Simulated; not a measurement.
The multiplicity was assumed; other spin states weren't computed.

Zn2(HCO2)4 (charge 0, multiplicity 1)

All values below come from r2SCAN-D4/def2-TZVP // r2SCAN-D4/def2-SVP.

```json
{
  "HOMO": "-7.02 eV",
  "dipole_moment": "0.00 D",
  "LUMO": "-1.22 eV",
  "HOMO–LUMO gap": "5.80 eV",
  "total_energy": "-4315.5983 Ha",
  "cost": "roughly 2.5 core-minutes"
}
```

```xyz
18

Zn     0.0010    -0.0027     1.3415
Zn    -0.0014     0.0019    -1.3415
O      1.9169    -0.0030     0.5362
O      1.9003     0.0016    -1.7111
C      2.4808    -0.0008    -0.5841
H      3.5918    -0.0009    -0.6047
O      0.0039     1.8987     1.7129
O      0.0013     1.9171    -0.5343
C      0.0033     2.4801     0.5863
H      0.0049     3.5911     0.6079
O     -1.9164     0.0007     0.5405
O     -1.9040     0.0053    -1.7069
C     -2.4823     0.0039    -0.5787
H     -3.5934     0.0058    -0.5972
O     -0.0001    -1.9056     1.7051
O     -0.0026    -1.9161    -0.5423
C     -0.0017    -2.4830     0.5765
H     -0.0025    -3.5940     0.5940
```
Charge 0, spin multiplicity 1.
